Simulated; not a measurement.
Ideal-gas functions of `O=CB(O)O` at 500 K and 1 bar, from a frequency run at PBE0-D4/def2-TZVP.

Molar mass 73.84 g/mol, point group Cs (symmetry number 1), electronic degeneracy 1, moments of inertia 50.754, 126.805, 177.559 u Å². Harmonic wavenumbers (cm⁻¹, unscaled): 139, 200, 379, 468, 555, 623, 676, 795, 965, 1009, 1042, 1341, 1413, 1517, 1784, 2904, 3794, 3861.

Use S(trans) = R[1.5 ln M + 2.5 ln T − 1.1517]; rotational temperatures θ = 24.2544 K / I; S(rot) = R[ln(√π/σ · √(T³/θAθBθC)) + 1.5]; for each mode x = 1.438777 ν̃/T, S = R[x/(eˣ − 1) − ln(1 − e⁻ˣ)] and H = RT x/(eˣ − 1); 1 cm⁻¹ = 0.0119627 kJ/mol; R = 8.31446 J/(mol·K).

Problem. By hand: the entropy, in J/(mol·K).

Solution. Translation 173.3. Rotation: θ = 0.4779, 0.1913, 0.1366 K, giving 113.0. Vibration, mode by mode: 15.99, 13.02, 7.99, 6.44, 5.25, 4.49, 3.98, 3.04, 2.07, 1.87, 1.73, 0.87, 0.73, 0.57, 0.30, 0.02, 0.00, 0.00, in all 68.4. Electronic 0.0. Sum 354.7 J/(mol·K).

Problem. By hand: H − E and G − E in kJ/mol, counted from the electronic energy.

Solution. Zero-point energy ½ × 23465 × 0.0119627 = 140.4; thermal vibration 19.4; translation, rotation and pV give 4 RT = 16.6. H − E = 176.4 kJ/mol, and G − E = 176.4 − 500 × 354.7/1000 = -1.0 kJ/mol.

Vibration gives 19 % of the entropy, 16.0 J/(mol·K) of it from the mode under 150 cm⁻¹: soft modes count most, and the harmonic formula is weakest for them. The sum counts one conformer and one mirror image; others add a mixing term.

Wall-clock times of runs on this molecule (8 atoms): PBE0-D4/def2-TZVP relaxation, 15 s; PBE0-D4/def2-TZVP vibrational analysis, 63 s. They ran on 2 threads of Intel Xeon 6975P-C. The hosts were shared, so the times are rough. The program was a development build.
